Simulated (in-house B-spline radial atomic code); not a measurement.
Radial electron density of Rn8+, [Xe] 4f14 5d10. Level of theory: scalar-relativistic (X2C) OLYP, spin-polarised, spherical fractional occupations, Fermi nucleus of rms radius 5.6915 fm; calculated with a B-spline radial code for spherical atoms.

One-electron X2C: radii and densities carry no picture-change correction, so inner-shell <1/r> comes out high (for 1s by about 2 % at Z = 33, 5 % at 54, 10 % at 75, 30 % at 118) and <r> low.

Columns: r (bohr), 4πr²n(r) (electrons per bohr), bar.

```
0.000233    4.304 #
0.000286    5.635 ##
0.000351    7.336 ##
0.000431    9.511 ###
0.000529    12.27 ###
0.000649    15.74 ####
0.000797    20.12 #####
0.000979    25.58 #######
  0.0012    32.22 #########
 0.00148    40.51 ###########
 0.00181    49.96 #############
 0.00223     61.3 ################
 0.00273    73.62 ####################
 0.00336    87.15 #######################
 0.00412    100.5 ###########################
 0.00506    112.8 ##############################
 0.00622    122.5 #################################
 0.00764    127.8 ##################################
 0.00938    127.7 ##################################
  0.0115    122.4 #################################
  0.0141    114.2 ##############################
  0.0174    107.5 #############################
  0.0213    108.4 #############################
  0.0262    120.5 ################################
  0.0322    141.4 ######################################
  0.0395    160.3 ###########################################
  0.0485    164.9 ############################################
  0.0596      151 ########################################
  0.0731    132.9 ###################################
  0.0898    131.5 ###################################
    0.11    148.2 ########################################
   0.135    155.8 ##########################################
   0.166    131.8 ###################################
   0.204     98.4 ##########################
   0.251    93.46 #########################
   0.308    107.3 #############################
   0.378    99.82 ###########################
   0.464    67.44 ##################
    0.57     40.6 ###########
     0.7    31.99 #########
    0.86    28.21 ########
    1.06    19.55 #####
     1.3     9.69 ###
    1.59    3.358 #
    1.96   0.7434 
     2.4   0.1095 
    2.95 0.007952 
    3.62 0.0002613
```

On this grid the curve has 4 maxima, near 0.00764, 0.0485, 0.135, 0.308 bohr.

The 5p down radial function P(r) = rR(r), positive near the nucleus:

| r (bohr) | P |
| --- | --- |
| 0.000351 | 0.001347 |
| 0.000529 | 0.002335 |
| 0.000797 | 0.004098 |
| 0.0012 | 0.007295 |
| 0.00181 | 0.0132 |
| 0.00273 | 0.02405 |
| 0.00412 | 0.04384 |
| 0.00622 | 0.07881 |
| 0.00938 | 0.1367 |
| 0.0141 | 0.2214 |
| 0.0213 | 0.3204 |
| 0.0322 | 0.3702 |
| 0.0485 | 0.2468 |
| 0.0731 | -0.1273 |
| 0.11 | -0.4898 |
| 0.166 | -0.2239 |
| 0.251 | 0.5827 |
| 0.378 | 0.4775 |
| 0.57 | -0.7715 |
| 0.86 | -1.267 |
| 1.3 | -0.6022 |
| 1.96 | -0.09579 |
| 2.95 | -0.003823 |

The calculation behind this took 0.39 s of wall time on one thread (processor not recorded).
